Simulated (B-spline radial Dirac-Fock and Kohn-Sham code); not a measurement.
X-ray lines that fill the K vacancy in No⁺

System: nobelium as No⁺, 1s2 2s2 2p6 3s2 3p6 3d10 4s2 4p6 4d10 4f14 5s2 5p6 5d10 5f13 6s2 6p6 7s2 (an excited configuration).

Calculated with a radial atomic solver, using independent-particle radiative and Coulomb Auger rates from relativistic LDA hole-state orbitals, with Dirac-Fock energies.

```
        line  multipole  energy (eV)  rate (s⁻¹)  share (%)
        K-L1         M1     119968.6    5.33e+14      0.257
  Kα2 (K-L2)         E1     120943.5    6.36e+16       30.6
  Kα1 (K-L3)         E1     127349.2    9.64e+16       46.4
        K-M1         M1     141515.1    1.73e+14     0.0830
  Kβ3 (K-M2)         E1     141960.6    1.12e+16       5.37
  Kβ1 (K-M3)         E1     143487.4    2.26e+16       10.9
Kβ5'' (K-M4)         E2     144168.8    4.94e+14      0.238
 Kβ5' (K-M5)         E2     144454.4    5.27e+14      0.253
        K-N1         M1     147096.1    5.24e+13     0.0252
Kβ2'' (K-N2)         E1     147304.2    2.86e+15       1.38
 Kβ2' (K-N3)         E1     147725.7    6.16e+15       2.97
        K-N4         E2     148050.6    1.57e+14     0.0754
        K-N5         E2     148124.6    1.68e+14     0.0810
        K-O2         E1     148793.8    7.60e+14      0.366
        K-O3         E1     148902.7    1.63e+15      0.782
        K-O4         E2     149033.1    3.74e+13     0.0180
        K-O5         E2     149049.4    3.96e+13     0.0191
        K-P2         E1     149162.7    1.34e+14     0.0643
        K-P3         E1     149181.0    2.49e+14      0.120
```

The listed lines hold 100.0 % of the radiative rate. The radiative width is 137 eV in the length form and 140 eV in the velocity form; the two differ because the transition energies are not eigenvalue differences of the potential that gave the orbitals. Kα2/Kα1 is 0.660 and Kβ/Kα is 0.295.
